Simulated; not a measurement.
Values are calculated unless marked as measured or tabulated.
All-electron atom: the berkelium ion Bk+ in [Rn] 5f10 (not the ground configuration).

Code: a radial shooting solver on a logarithmic mesh with Libxc functionals. Model: scalar-relativistic Kohn-Sham, r2SCAN, spin-polarised, spherical densities, finite nucleus; open shells are filled with parallel spins first (spin-orbit coupling, left out, can overturn this in heavy ions); meta-GGA in the generalised Kohn-Sham scheme; Fermi nuclear charge, rms radius 5.82 fm (estimated from 0.836 A^(1/3) + 0.57 fm).

Energy parts (hartree):
| part | energy |
|---|---|
| total | -32051.7344 |
| kinetic | 38548.8178 |
| electron-nucleus | -81920.0946 |
| Hartree | 11839.8944 |
| exchange-correlation | -520.3520 |

Orbitals (lengths in bohr, moments of r in powers of bohr; r(90%) holds 90 % of the orbital's charge):
[
 {"orbital": "1s up", "occ.": "1", "eigenvalue (hartree)": "-4858.366", "<r^2>": "0.0002247", "r(90%)": "0.0235"},
 {"orbital": "1s down", "occ.": "1", "eigenvalue (hartree)": "-4858.366", "<r^2>": "0.0002247", "r(90%)": "0.0235"},
 {"orbital": "2s up", "occ.": "1", "eigenvalue (hartree)": "-928.7429", "<r^2>": "0.003331", "r(90%)": "0.0828"},
 {"orbital": "2s down", "occ.": "1", "eigenvalue (hartree)": "-928.7430", "<r^2>": "0.003331", "r(90%)": "0.0828"},
 {"orbital": "2p up", "occ.": "3", "eigenvalue (hartree)": "-756.6288", "<r^2>": "0.003069", "r(90%)": "0.0819"},
 {"orbital": "2p down", "occ.": "3", "eigenvalue (hartree)": "-756.6287", "<r^2>": "0.003069", "r(90%)": "0.0819"},
 {"orbital": "3s up", "occ.": "1", "eigenvalue (hartree)": "-239.0442", "<r^2>": "0.02133", "r(90%)": "0.201"},
 {"orbital": "3s down", "occ.": "1", "eigenvalue (hartree)": "-239.0195", "<r^2>": "0.02133", "r(90%)": "0.201"},
 {"orbital": "3p up", "occ.": "3", "eigenvalue (hartree)": "-191.7096", "<r^2>": "0.02339", "r(90%)": "0.212"},
 {"orbital": "3p down", "occ.": "3", "eigenvalue (hartree)": "-191.6835", "<r^2>": "0.02339", "r(90%)": "0.212"},
 {"orbital": "3d up", "occ.": "5", "eigenvalue (hartree)": "-153.7778", "<r^2>": "0.01960", "r(90%)": "0.200"},
 {"orbital": "3d down", "occ.": "5", "eigenvalue (hartree)": "-153.7580", "<r^2>": "0.01959", "r(90%)": "0.200"},
 {"orbital": "4s up", "occ.": "1", "eigenvalue (hartree)": "-63.08524", "<r^2>": "0.09729", "r(90%)": "0.419"},
 {"orbital": "4s down", "occ.": "1", "eigenvalue (hartree)": "-63.07398", "<r^2>": "0.09732", "r(90%)": "0.420"},
 {"orbital": "4p up", "occ.": "3", "eigenvalue (hartree)": "-47.60693", "<r^2>": "0.1150", "r(90%)": "0.459"},
 {"orbital": "4p down", "occ.": "3", "eigenvalue (hartree)": "-47.60010", "<r^2>": "0.1151", "r(90%)": "0.459"},
 {"orbital": "4d up", "occ.": "5", "eigenvalue (hartree)": "-33.09422", "<r^2>": "0.1249", "r(90%)": "0.486"},
 {"orbital": "4d down", "occ.": "5", "eigenvalue (hartree)": "-33.08548", "<r^2>": "0.1249", "r(90%)": "0.486"},
 {"orbital": "4f up", "occ.": "7", "eigenvalue (hartree)": "-18.16789", "<r^2>": "0.1204", "r(90%)": "0.495"},
 {"orbital": "4f down", "occ.": "7", "eigenvalue (hartree)": "-18.14800", "<r^2>": "0.1203", "r(90%)": "0.494"},
 {"orbital": "5s up", "occ.": "1", "eigenvalue (hartree)": "-14.37923", "<r^2>": "0.4076", "r(90%)": "0.851"},
 {"orbital": "5s down", "occ.": "1", "eigenvalue (hartree)": "-14.31138", "<r^2>": "0.4058", "r(90%)": "0.849"},
 {"orbital": "5p up", "occ.": "3", "eigenvalue (hartree)": "-9.51335", "<r^2>": "0.5217", "r(90%)": "0.968"},
 {"orbital": "5p down", "occ.": "3", "eigenvalue (hartree)": "-9.41812", "<r^2>": "0.5191", "r(90%)": "0.966"},
 {"orbital": "5d up", "occ.": "5", "eigenvalue (hartree)": "-4.63577", "<r^2>": "0.7125", "r(90%)": "1.15"},
 {"orbital": "5d down", "occ.": "5", "eigenvalue (hartree)": "-4.52015", "<r^2>": "0.7102", "r(90%)": "1.15"},
 {"orbital": "5f up", "occ.": "7", "eigenvalue (hartree)": "-0.24225", "<r^2>": "2.122", "r(90%)": "2.13"},
 {"orbital": "5f down", "occ.": "3", "eigenvalue (hartree)": "-0.13996", "<r^2>": "2.737", "r(90%)": "2.41"},
 {"orbital": "6s up", "occ.": "1", "eigenvalue (hartree)": "-2.15859", "<r^2>": "2.016", "r(90%)": "1.92"},
 {"orbital": "6s down", "occ.": "1", "eigenvalue (hartree)": "-2.06487", "<r^2>": "2.062", "r(90%)": "1.94"},
 {"orbital": "6p up", "occ.": "3", "eigenvalue (hartree)": "-1.03377", "<r^2>": "3.266", "r(90%)": "2.47"},
 {"orbital": "6p down", "occ.": "3", "eigenvalue (hartree)": "-0.97355", "<r^2>": "3.386", "r(90%)": "2.53"},
 {"orbital": "6d up", "occ.": "0", "eigenvalue (hartree)": "-0.16791", "<r^2>": "13.74", "r(90%)": "5.44"},
 {"orbital": "6d down", "occ.": "0", "eigenvalue (hartree)": "-0.15122", "<r^2>": "16.44", "r(90%)": "5.99"},
 {"orbital": "7s up", "occ.": "0", "eigenvalue (hartree)": "-0.27352", "<r^2>": "16.53", "r(90%)": "5.60"},
 {"orbital": "7s down", "occ.": "0", "eigenvalue (hartree)": "-0.26175", "<r^2>": "17.72", "r(90%)": "5.81"},
 {"orbital": "7p up", "occ.": "0", "eigenvalue (hartree)": "-0.14209", "<r^2>": "34.76", "r(90%)": "8.15"},
 {"orbital": "7p down", "occ.": "0", "eigenvalue (hartree)": "-0.14026", "<r^2>": "37.09", "r(90%)": "8.41"}
]

The highest occupied level is 5f down at -3.808 eV. The configuration is held as typed, so some empty levels lie below it. Summed over all electrons, <r^2> = 62.37 bohr^2, which gives a Langevin (diamagnetic) susceptibility term of -49.4 x 10^-6 cm^3/mol. Spin moment in Bohr magnetons: 4. The spin density at the nucleus is -7.09 e/bohr^3 (1s 0.05, 2s -1.15, 3s -22.67, 4s 29.36, 5s -90.00, 6s 77.32). The density falls to 0.001 e/bohr^3 at r = 3.90 bohr.

The calculation behind this needed 0.5 s on one thread (processor not recorded).
